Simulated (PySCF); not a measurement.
**Polarisability and C₆ of Db⁷²⁺ (dubnium, charge +72)**

[Ar] 3d10 4s2 4p3, high-spin 4S determinant. Computed with PySCF 2.14 in an uncontracted even-tempered set (17 s from 14 bohr⁻², ratio 2.5; 14 p from 18 bohr⁻², ratio 2.5; 7 d from 31 bohr⁻², ratio 2.5; 4 f from 81 bohr⁻², ratio 2.7; 4 g from 120 bohr⁻², ratio 2.7), with the spin-free X2C one-electron Hamiltonian (Gaussian nucleus). Coupled (time-dependent) response in atomic units; α is the mean over directions.

| method | mean α (bohr³) | C₆ (like pair) | S(−4) |
| --- | --- | --- | --- |
| UHF | 0.004536 | 0.0004609 | 6.950e-06 |
| PBE0 | 0.004507 | 0.0004565 | 6.892e-06 |

S(−4) is the Cauchy moment in α(ω) = α(0) + S(−4) ω² + …

α(iu) at UHF:

```json
{"u (hartree)": "0", "α(iu) (bohr³)": "0.004536"}
{"u (hartree)": "3.00", "α(iu) (bohr³)": "0.004474"}
{"u (hartree)": "6.00", "α(iu) (bohr³)": "0.004300"}
{"u (hartree)": "12.0", "α(iu) (bohr³)": "0.003734"}
{"u (hartree)": "18.0", "α(iu) (bohr³)": "0.003090"}
{"u (hartree)": "24.0", "α(iu) (bohr³)": "0.002523"}
{"u (hartree)": "30.0", "α(iu) (bohr³)": "0.002074"}
{"u (hartree)": "45.0", "α(iu) (bohr³)": "0.001372"}
{"u (hartree)": "60.0", "α(iu) (bohr³)": "0.001010"}
{"u (hartree)": "90.0", "α(iu) (bohr³)": "0.0006691"}
{"u (hartree)": "150", "α(iu) (bohr³)": "0.0004077"}
```

A single London oscillator, α(iu) = α/(1 + u²/ω²), gives C₆ = (3/4) ω α². Matching the computed C₆ needs ω = 4 × 0.0004609 / (3 × 0.004536²) = 29.9 hartree.

For an ion, C₆ is the dispersion term alone; charge-induced terms of lower order in 1/R come first.

Spin-orbit coupling, which splits the p, d and f shells strongly at this Z, is absent. Spin-orbit coupling is strong in this species (close to jj coupling), so the high-spin LS determinant is a model state, not a physical level.
